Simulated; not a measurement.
The numbers below are computed, except where a source is named.
Coulomb parameter of the 6d shell of neutral bohrium in the model configuration [Rn] 5f14 6d3 7s2 7p2, as a second difference U = [E(n + 0.5) + E(n - 0.5) - 2 E(n)] / (0.5)^2 with all orbitals relaxed. "Bare": the charge of the atom changes with n. "Screened": the 7p shell takes up the change at fixed total charge, which measures U(6d,6d) + U(7p,7p) - 2 U(6d,7p). Level of theory: scalar-relativistic Kohn-Sham, PBE, spin-unpolarised, spherical densities, finite nucleus; Fermi nuclear charge, rms radius 5.97 fm (estimated from 0.836 A^(1/3) + 0.57 fm) (a radial shooting solver on a logarithmic mesh with Libxc functionals).

[
 {"case": "start", "configuration": "[Rn] 5f14 6d3 7s2 7p2", "E - E(n) (eV)": "0.000"},
 {"case": "bare +0.5", "configuration": "[Rn] 5f14 6d3.5 7s2 7p2", "E - E(n) (eV)": "-3.797"},
 {"case": "bare -0.5", "configuration": "[Rn] 5f14 6d2.5 7s2 7p2", "E - E(n) (eV)": "5.802"},
 {"case": "screened +0.5", "configuration": "[Rn] 5f14 6d3.5 7s2 7p1.5", "E - E(n) (eV)": "-3.022"},
 {"case": "screened -0.5", "configuration": "[Rn] 5f14 6d2.5 7s2 7p2.5", "E - E(n) (eV)": "3.425"}
]

U(bare) = 8.018 eV, U(screened by 7p) = 1.611 eV, against the Slater integral F0(6d,6d) = 12.321 eV with frozen orbitals. The step up makes a negative ion, whose loosely bound charge lowers the bare value.

Timing: 5 timed runs behind this needed 0.15 to 0.2 s of wall time each (median 0.17 s), on one thread (processor not recorded).
